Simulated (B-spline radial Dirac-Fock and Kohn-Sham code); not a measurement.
# Elastic scattering of 1.01 keV positrons by the Rf atom

Model: relativistic (Dirac) partial waves in the static field of the Dirac-Fock atom, without polarisation or absorption potentials. Program: an atomic code on a B-spline grid.

```
θ (°)  dσ/dΩ (a₀²/sr)
    0             235
    1             225
    2             197
    3             161
    5            92.4
    7            49.2
   10            20.5
   15            6.60
   20            2.89
   25            1.61
   30            1.03
   40           0.501
   50           0.287
   60           0.183
   70           0.126
   80          0.0921
   90          0.0707
  100          0.0565
  110          0.0467
  120          0.0398
  130          0.0349
  140          0.0314
  150          0.0290
  160          0.0274
  170          0.0265
  180          0.0262
```

Question: What integrated cross sections go with this distribution?

Answer: The total elastic cross section is 11.0 a₀², the first transport cross section 1.04 a₀² and the second, weighted with (3/2) sin²θ, 1.89 a₀². The mean deflection is ⟨1 − cos θ⟩ = 0.0946, and 2.4 % of the collisions scatter beyond 90°.

Phase shifts modulo π (rad) for κ = −1 to −5: 1.370, -0.549, 0.370, 1.051, 1.550.

Values without a named source are computed, but for edge energies of neutral atoms, which are taken from tables.
